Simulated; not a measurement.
Results of a calculation; reference values are marked as such.
Sc II, configuration [Ar] 3d1 4p1 (not the ground configuration).

Level of theory: Dirac Kohn-Sham, LDA (Slater exchange, Perdew-Zunger correlation), spin-unpolarised, spherical densities, finite nucleus; open shells are shared between the two j in proportion to 2j + 1; Fermi nuclear charge, rms radius 3.5459 fm (a radial shooting solver on a logarithmic mesh with Libxc functionals).

Energy parts (hartree):
total: -761.93364
kinetic: 768.18735
electron-nucleus: -1806.95332
Hartree: 313.74026
exchange-correlation: -36.90792

Orbitals (lengths in bohr, moments of r in powers of bohr; r(90%) holds 90 % of the orbital's charge):
| orbital | occ. | eigenvalue (hartree) | r(90%) | <r^2> | <r> |
|---|---|---|---|---|---|
| 1s1/2 | 2 | -161.4354 | 0.131 | 0.007205 | 0.07319 |
| 2s1/2 | 2 | -17.68171 | 0.536 | 0.1405 | 0.3444 |
| 2p1/2 | 2 | -14.67447 | 0.505 | 0.1161 | 0.3064 |
| 2p3/2 | 4 | -14.50433 | 0.509 | 0.1180 | 0.3090 |
| 3s1/2 | 2 | -2.31420 | 1.61 | 1.337 | 1.076 |
| 3p1/2 | 2 | -1.54901 | 1.79 | 1.591 | 1.162 |
| 3p3/2 | 4 | -1.52998 | 1.81 | 1.614 | 1.170 |
| 3d3/2 | 0.4 | -0.41486 | 2.88 | 3.582 | 1.658 |
| 3d5/2 | 0.6 | -0.41360 | 2.89 | 3.599 | 1.662 |
| 4p1/2 | 0.333333 | -0.26030 | 5.97 | 18.50 | 4.032 |
| 4p3/2 | 0.666667 | -0.25874 | 6.00 | 18.68 | 4.052 |

The highest occupied level is 4p3/2 at -7.041 eV. The density falls to 0.001 e/bohr^3 at r = 4.50 bohr. Summed over all electrons, <r^2> = 35.53 bohr^2, which gives a Langevin (diamagnetic) susceptibility term of -28.1 x 10^-6 cm^3/mol.

Cost: the run behind this took 0.07 s of wall time on one thread (processor not recorded).
